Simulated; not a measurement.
Input (MP2/def2-TZVP):

Input:
```yaml
crystal:
  periodic: [false, false, false]
  atoms:
    - {symbol: Al, position_ang: [0.00000000, 0.00000000, 0.00000000]}
    - {symbol: O, position_ang: [0.00000000, 0.00000000, 1.64976943]}
    - {symbol: O, position_ang: [-0.00000000, -0.00000000, -1.64976943]}
basis:
  gaussian:
    orbitals: def2-TZVP
magnetization: {spin_polarized: true, initial_magnetization: 1}
correlation: {method: mp2, electrons: outside_noble_gas}
relax: {f_tol: 0.003, max_steps: 100}
```

Output:

```
Functional definition: HF
these checks for a lower state are left out or cut short: cluster_reference
integrals: 0.05 GiB planned
684 factors; integrals over basis functions are off by at most 3.3e-4 eV
mean field: 0.23 GiB planned
mean field evaluation 1: about -10652.2031 eV, gradient 3.2e1 eV
mean field evaluation 2: about -10652.2043 eV, gradient 3.2e1 eV
mean field evaluation 4: about -10657.0318 eV, gradient 3.3e0 eV
mean field evaluation 8: about -10657.4622 eV, gradient 1.7e-1 eV
mean field evaluation 16: about -10657.4631 eV, gradient 2.4e-3 eV
mean field evaluation 32: about -10657.5932 eV, gradient 5.5e-3 eV
mean field evaluation 64: about -10656.5051 eV, gradient 1.2e0 eV
mean field evaluation 96: about -10655.6350 eV, gradient 8.0e0 eV
mean field evaluation 128: about -10656.5020 eV, gradient 4.2e-3 eV
mean field evaluation 160: about -10656.7838 eV, gradient 1.9e-1 eV
mean field evaluation 192: about -10657.7284 eV, gradient 3.1e-2 eV
mean field -10657.73108733 eV, -391.6643933899 hartree, gradient 2.9e-6 eV, S^2 0.757055; 16 other end points of the search recorded, 0 dependent functions left out
7 core orbitals not correlated
reference -10657.73108733 eV, -391.6643933899 hartree; 8, 7 occupied and 84, 85 virtual orbitals, 684 factors
densities: 0.24 GiB planned
second order -13.75406875 eV of doubles, -0.00000000 eV of singles
the calculation of the forces begins
WARN: the results are in doubt because the forces break the atoms' symmetry
relax step   1: F+E_penalty+E_count = -10671.48515608 eV  Δ(F+E_penalty+E_count) = +0.000e0 eV  max|allowed force component| = 3.945e0 eV/Å  Δτ_max = 0.0000 Å  (815 SCF iters, accepted)
these checks for a lower state are left out or cut short: starts, cluster_reference, orbital_swaps, neighbouring_geometries, increment
integrals: 0.05 GiB planned
684 factors; integrals over basis functions are off by at most 3.4e-4 eV
mean field: 0.23 GiB planned
mean field -10657.83244278 eV, -391.6681181339 hartree, gradient 1.7e-6 eV, S^2 0.757199; 0 other end points of the search recorded, 0 dependent functions left out
7 core orbitals not correlated
reference -10657.83244278 eV, -391.6681181339 hartree; 8, 7 occupied and 84, 85 virtual orbitals, 684 factors
densities: 0.24 GiB planned
second order -13.74789096 eV of doubles, -0.00000000 eV of singles
the calculation of the forces begins
relax step   2: F+E_penalty+E_count = -10671.58033374 eV  Δ(F+E_penalty+E_count) = -9.518e-2 eV  max|allowed force component| = 2.075e0 eV/Å  Δτ_max = 0.0205 Å  (56 SCF iters, accepted)
these checks for a lower state are left out or cut short: starts, cluster_reference, orbital_swaps, neighbouring_geometries, increment
integrals: 0.05 GiB planned
684 factors; integrals over basis functions are off by at most 3.4e-4 eV
mean field: 0.23 GiB planned
mean field -10657.87788267 eV, -391.6697880191 hartree, gradient 1.6e-6 eV, S^2 0.757597; 0 other end points of the search recorded, 0 dependent functions left out
7 core orbitals not correlated
reference -10657.87788267 eV, -391.6697880191 hartree; 8, 7 occupied and 84, 85 virtual orbitals, 684 factors
densities: 0.24 GiB planned
second order -13.74440981 eV of doubles, -0.00000000 eV of singles
the calculation of the forces begins
relax step   3: F+E_penalty+E_count = -10671.62229248 eV  Δ(F+E_penalty+E_count) = -4.196e-2 eV  max|allowed force component| = 1.940e-1 eV/Å  Δτ_max = 0.0250 Å  (55 SCF iters, accepted)
these checks for a lower state are left out or cut short: starts, cluster_reference, orbital_swaps, neighbouring_geometries, increment
integrals: 0.05 GiB planned
684 factors; integrals over basis functions are off by at most 3.5e-4 eV
mean field: 0.23 GiB planned
mean field evaluation 224: about -10657.8702 eV, gradient 1.7e-6 eV
mean field -10657.87015752 eV, -391.6695041250 hartree, gradient 1.7e-6 eV, S^2 0.757696; 0 other end points of the search recorded, 0 dependent functions left out
7 core orbitals not correlated
reference -10657.87015752 eV, -391.6695041250 hartree; 8, 7 occupied and 84, 85 virtual orbitals, 684 factors
densities: 0.24 GiB planned
second order -13.75290241 eV of doubles, -0.00000000 eV of singles
the calculation of the forces begins
relax step   4: F+E_penalty+E_count = -10671.62305993 eV  Δ(F+E_penalty+E_count) = -7.675e-4 eV  max|allowed force component| = 1.158e-2 eV/Å  Δτ_max = 0.0053 Å  (52 SCF iters, accepted)
these checks for a lower state are left out or cut short: starts, cluster_reference, orbital_swaps, neighbouring_geometries, increment
integrals: 0.05 GiB planned
684 factors; integrals over basis functions are off by at most 3.5e-4 eV
mean field: 0.23 GiB planned
mean field -10657.87009069 eV, -391.6695016691 hartree, gradient 4.1e-6 eV, S^2 0.757700; 0 other end points of the search recorded, 0 dependent functions left out
7 core orbitals not correlated
reference -10657.87009069 eV, -391.6695016691 hartree; 8, 7 occupied and 84, 85 virtual orbitals, 684 factors
densities: 0.24 GiB planned
second order -13.75297086 eV of doubles, -0.00000000 eV of singles
the calculation of the forces begins
relax step   5: F+E_penalty+E_count = -10671.62306156 eV  Δ(F+E_penalty+E_count) = -1.627e-6 eV  max|allowed force component| = 2.103e-4 eV/Å  Δτ_max = 0.0002 Å  (35 SCF iters, accepted)
these checks for a lower state are left out or cut short: cluster_reference
integrals: 0.05 GiB planned
684 factors; integrals over basis functions are off by at most 3.5e-4 eV
mean field: 0.23 GiB planned
mean field evaluation 256: about -10657.8701 eV, gradient 1.2e-5 eV
mean field evaluation 288: about -10655.3986 eV, gradient 9.0e0 eV
mean field evaluation 320: about -10656.5023 eV, gradient 6.8e-1 eV
mean field evaluation 352: about -10655.6225 eV, gradient 6.6e0 eV
mean field evaluation 384: about -10656.5298 eV, gradient 2.0e-5 eV
mean field evaluation 416: about -10654.1734 eV, gradient 2.1e0 eV
mean field evaluation 448: about -10652.1510 eV, gradient 3.7e1 eV
mean field -10657.87009069 eV, -391.6695016691 hartree, gradient 4.1e-6 eV, S^2 0.757700; 17 other end points of the search recorded, 0 dependent functions left out
7 core orbitals not correlated
reference -10657.87009069 eV, -391.6695016691 hartree; 8, 7 occupied and 84, 85 virtual orbitals, 684 factors
densities: 0.24 GiB planned
second order -13.75297086 eV of doubles, -0.00000000 eV of singles
the calculation of the forces begins
Total energy: -10671.62306156 eV, -392.1749140262 hartree
Atom 0 at    -0.000000    -0.000000    -0.041090 Å, force     0.000000     0.000000     0.000187 eV/Å
Atom 1 at     0.000000     0.000000     1.700742 Å, force    -0.000000    -0.000000     0.000024 eV/Å
Atom 2 at     0.000000     0.000000    -1.659652 Å, force     0.000000    -0.000000    -0.000210 eV/Å
Dipole moment:    -0.000000     0.000000     0.634669 e Å
Checks for a lower state left out: cluster_reference
```

This is the linear OAlO doublet, started with two equal Al–O bonds. The unrestricted Hartree–Fock reference breaks that symmetry and makes the two oxygens unlike, hence the warning at the first step. The unequal bonds and the dipole at the end follow from this broken-symmetry reference and should not be taken as properties of the real molecule. It need not be the lowest isomer of its formula.
